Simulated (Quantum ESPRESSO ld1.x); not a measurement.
Species: the radon ion Rn+. Configuration: [Hg] 6p5 (the NIST ground configuration). Calculated with ld1.x of Quantum ESPRESSO 7.5: scalar-relativistic Kohn-Sham, PBEsol, spin-unpolarised, spherical densities, point nucleus.

Radial electron density D(r) = 4 pi r^2 rho(r):

```
   r/bohr * D(r) (the largest magnitude, 165, reaches the edge; | marks zero)
 0.001063 |     *
 0.001238 |      *
 0.001441 |        *
 0.001678 |         *
 0.001938 |           *
 0.002256 |              *
 0.002626 |                 *
 0.003057 |                    *
 0.003559 |                       *
  0.00411 |                          *
 0.004785 |                              *
  0.00557 |                                 *
 0.006484 |                                    *
 0.007489 |                                      *
 0.008718 |                                       *
  0.01015 |                                       *
  0.01182 |                                       *
  0.01376 |                                     *
  0.01589 |                                    *
  0.01849 |                                   *
  0.02153 |                                   *
  0.02506 |                                      *
  0.02918 |                                          *
   0.0337 |                                               *
  0.03923 |                                                    *
  0.04567 |                                                      *
  0.05317 |                                                     *
  0.06189 |                                                *
  0.07148 |                                            *
  0.08321 |                                          *
  0.09687 |                                             *
   0.1128 |                                                 *
   0.1313 |                                                   *
   0.1516 |                                                *
   0.1765 |                                       *
   0.2055 |                                *
   0.2392 |                              *
   0.2785 |                                 *
   0.3216 |                                   *
   0.3744 |                                 *
   0.4359 |                         *
   0.5075 |                 *
   0.5908 |            *
   0.6823 |          *
   0.7943 |         *
   0.9246 |       *
    1.076 |     *
    1.243 |   *
    1.447 |  *
    1.685 | *
    1.961 | *
    2.283 |*
    2.637 |*
     3.07 *
    3.574 *
    4.161 *
    4.844 *
    5.594 *
    6.512 *
    7.581 *
```

D(r) has 4 maxima, at r = 0.00975, 0.0464, 0.129, 0.327 bohr, and minima at 0.0192, 0.0826, 0.232 bohr, inside which lie 1.87, 10.93, 30.03 electrons.

The run behind this needed 0.77 s on one thread (processor not recorded).
